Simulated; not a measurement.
Results of a calculation; reference values are marked as such.
All-electron atom: neutral niobium in [Ar] 3d10 4s2 4p5 4d4 5s1 6s1 (not the ground configuration). Code: a radial shooting solver on a logarithmic mesh with Libxc functionals. Model: scalar-relativistic Kohn-Sham, PBE, spin-polarised, spherical densities, finite nucleus; open shells are filled with parallel spins first (spin-orbit coupling, left out, can overturn this in heavy ions); Fermi nuclear charge, rms radius 4.324 fm.

Unscreened Slater integrals over Kohn-Sham orbitals (eV). They are taken over the spin-up orbitals.

\begin{tabular}{lr}
integral & value \\ \hline
F0(6s,6s) & 2.7812 \\
F0(6s,5s) & 3.4585 \\
G0(6s,5s) & 0.15144 \\
F0(6s,4d) & 3.5849 \\
G2(6s,4d) & 0.13763 \\
F0(6s,4p) & 3.6360 \\
G1(6s,4p) & 0.066031 \\
F0(5s,5s) & 7.7231 \\
F0(5s,4d) & 9.1676 \\
G2(5s,4d) & 2.0715 \\
F0(5s,4p) & 9.6938 \\
G1(5s,4p) & 0.71082 \\
F0(4d,4d) & 13.348 \\
F2(4d,4d) & 6.6276 \\
F4(4d,4d) & 4.2991 \\
F0(4d,4p) & 15.490 \\
F2(4d,4p) & 7.3811 \\
G1(4d,4p) & 9.0477 \\
G3(4d,4p) & 5.4919 \\
F0(4p,4p) & 19.064 \\
F2(4p,4p) & 10.034 \\
\end{tabular}

Derived for the open shells (J is the average intra-shell exchange parameter used in DFT+U). 4p: J = F2/5 = 2.007 eV. 4d: Racah B = F2/49 - 5 F4/441 = 0.08652 eV, C = 35 F4/441 = 0.3412 eV, C/B = 3.94, F4/F2 = 0.649, J = (F2 + F4)/14 = 0.7805 eV.

Cost: the run behind this needed 0.25 s on one thread (processor not recorded).
